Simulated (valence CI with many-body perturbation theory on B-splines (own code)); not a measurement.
# No XXXII: fill in the table

Level of theory: valence CI with perturbative core correlation (CI+MBPT): three valence electrons over a frozen Dirac-Fock core [Xe] 4f14, a basis of 7 s, 7 p, 8 d, 6 f, 4 g, 1 h functions for each j, with the one-electron correlation potential Σ1, the two-electron term Σ2, the three-electron term Σ3, Breit, model QED; selected CI, second order for the rest, scaled by the run's own slope (own B-spline code, finite nucleus).

No measured spectrum was set against this ion. As an estimate, large intervals hold to a few tenths of a per cent, small ones and those within an open d or f shell to about a per cent. The list stops below the first excitations out of the core.

```
                    Level  E (eV)
          (5d3/2^3) J=3/2   0.000
(5d3/2^2 5d5/2) J=5/2 [a]  19.719
    (5d3/2^2 5d5/2) J=3/2  21.202
    (5d3/2^2 5d5/2) J=7/2  22.624
    (5d3/2^2 5d5/2) J=9/2  22.680
    (5d3/2^2 5d5/2) J=1/2  22.687
(5d3/2^2 5d5/2) J=5/2 [b]       ?
(5d3/2 5d5/2^2) J=7/2 [a]       ?
    (5d3/2 5d5/2^2) J=9/2  43.334
(5d3/2 5d5/2^2) J=3/2 [a]  44.384
    (5d3/2 5d5/2^2) J=1/2       ?
(5d3/2 5d5/2^2) J=5/2 [a]  45.391
   (5d3/2 5d5/2^2) J=11/2  45.942
(5d3/2 5d5/2^2) J=5/2 [b]       ?
(5d3/2 5d5/2^2) J=7/2 [b]  48.082
(5d3/2 5d5/2^2) J=3/2 [b]       ?
          (5d5/2^3) J=9/2  65.470
          (5d5/2^3) J=3/2  68.826
          (5d5/2^3) J=5/2       ?
```

Levels are named by their leading jj configuration (3d3/2^4 stands for four electrons in 3d with j = 3/2), which in mixed levels can hold well under half, so a name can repeat and another be missing. Letters in brackets count levels of one name in rising energy.

Question: The levels stand in rising order. What does the calculation give for the missing energies?

Answer: (5d3/2^2 5d5/2) J=5/2 [b] 28.874; (5d3/2 5d5/2^2) J=7/2 [a] 41.915; (5d3/2 5d5/2^2) J=1/2 45.176; (5d3/2 5d5/2^2) J=5/2 [b] 47.951; (5d3/2 5d5/2^2) J=3/2 [b] 53.365; (5d5/2^3) J=5/2 71.637.

Run time: the calculation behind this took 54 s of wall time on one thread of Intel Xeon at 2.3 GHz. The host was shared, so the time is rough.
